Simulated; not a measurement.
`N#CS[SiH3]`. Total charge 0; spin multiplicity 1.

Cartesian coordinates in Å:
```
N 1.040 2.126 1.414
C 1.084 1.418 0.502
S 1.174 0.402 -0.836
Si -0.566 -0.794 -0.327
H -1.761 0.076 -0.287
H -0.634 -1.770 -1.439
H -0.337 -1.459 0.974
```

List the harmonic frequencies (cm⁻¹, unscaled) at PBE0-D4/def2-TZVP. (Best estimate.)

Computed: 115, 122, 419, 423, 486, 609, 639, 724, 902, 925, 946, 2250, 2271, 2274, 2296.

Is this a minimum?

Yes, all 15 modes are real.

Give the ideal-gas thermochemistry at 298.15 K and 1 bar (rigid rotor, harmonic oscillator; point group Cs, symmetry number 1).

Zero-point energy 92.1 kJ/mol; H(298) − E = 109.3 kJ/mol; entropy 316.6 J/(mol·K), of which translation 164.9, rotation 109.0, vibration 42.7; G(298) − E = 14.9 kJ/mol.

And at 400, 500, 600, 800 and 1000 K?


```json
{"T (K)": "400", "H − E (kJ/mol)": "118.5", "S (J/mol/K)": "343.2", "G − E (kJ/mol)": "-18.7"}
{"T (K)": "500", "H − E (kJ/mol)": "128.8", "S (J/mol/K)": "366.0", "G − E (kJ/mol)": "-54.2"}
{"T (K)": "600", "H − E (kJ/mol)": "139.8", "S (J/mol/K)": "386.1", "G − E (kJ/mol)": "-91.9"}
{"T (K)": "800", "H − E (kJ/mol)": "163.8", "S (J/mol/K)": "420.5", "G − E (kJ/mol)": "-172.6"}
{"T (K)": "1000", "H − E (kJ/mol)": "189.7", "S (J/mol/K)": "449.4", "G − E (kJ/mol)": "-259.7"}
```

Rotational constants (cm⁻¹)?

0.3055, 0.09894, 0.07678.

Wall times of runs on this molecule (7 atoms): PBE0-D4/def2-TZVP relaxation, 17 s; PBE0-D4/def2-TZVP vibrational analysis, 98 s. They ran on 2 threads of Intel Xeon Platinum 8488C. The hosts were shared, so the times are rough. The program was a development build.
